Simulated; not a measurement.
Reactions of C₄H₇B, SMILES `C#CBCC`.

Isolated molecules relaxed with PBE0-D4/def2-TZVP; ΔE leaves out vibrations. CCSD(T)/CBS adds triple-zeta CCSD(T) − MP2 to the extrapolated MP2 energy (def2 sets, frozen cores). This one scheme is used for every species. Functionals use def2-TZVPP. B3LYP here is the variant with VWN-RPA as its local correlation; programs differ in this. Elements past krypton have def2 core potentials. For Ge, Te outer-core shells are correlated without core-valence functions, which leaves a few kJ/mol of doubt a bond. Scalar relativity is left out up to krypton. One conformer a species, not always the lowest.

```tsv
reaction	CCSD(T)/CBS(def2) (kcal/mol)
`C#CBCC` + PH₃ → `C#CBP` + `CC`	-6.6
`C#CBCC` → `BC#C` + `C=C`	?
`C#CBCC` + GeH₄ → `CC[BH][GeH3]` + `C#C`	14.6
`C#CBCC` → `BC(C)=C=C`	?
`C#CBCC` + `C=NO` → `C#CBN=C` + `CCO`	-45.2
`C#CBCC` + H₂O → `C#CBO` + `CC`	-32.4
`C#CBCC` → `C=CBC=C`	?
`C#CBCC` + NH₃ → `C#CBN` + `CC`	-32.8
`C#CBCC` + H₂Te → `CC[TeH]` + `BC#C`	8.5
`C#CBCC` → `C=C1CB1C`	9.4
```

Fill in the missing values. (Estimate.)

The calculation gave: `C#CBCC` → `BC#C` + `C=C`: +35.6 kcal/mol; `C#CBCC` → `BC(C)=C=C`: +8.9 kcal/mol; `C#CBCC` → `C=CBC=C`: -9.0 kcal/mol.

Largest T1 diagnostic: 0.017, for `C#CBP`.

Wall times of runs on species here (3 to 13 atoms): PBE0-D4/def2-TZVPP single point (21 runs), 0.2 to 4.7 s each; CCSD(T)/def2-TZVPP single point (21 runs), 0.3 s to 4.3 min each. They ran on 2 to 4 threads of various AMD EPYC, Arm Neoverse and Intel Xeon processors (where recorded). Some hosts were shared with other jobs. The program was a development build.
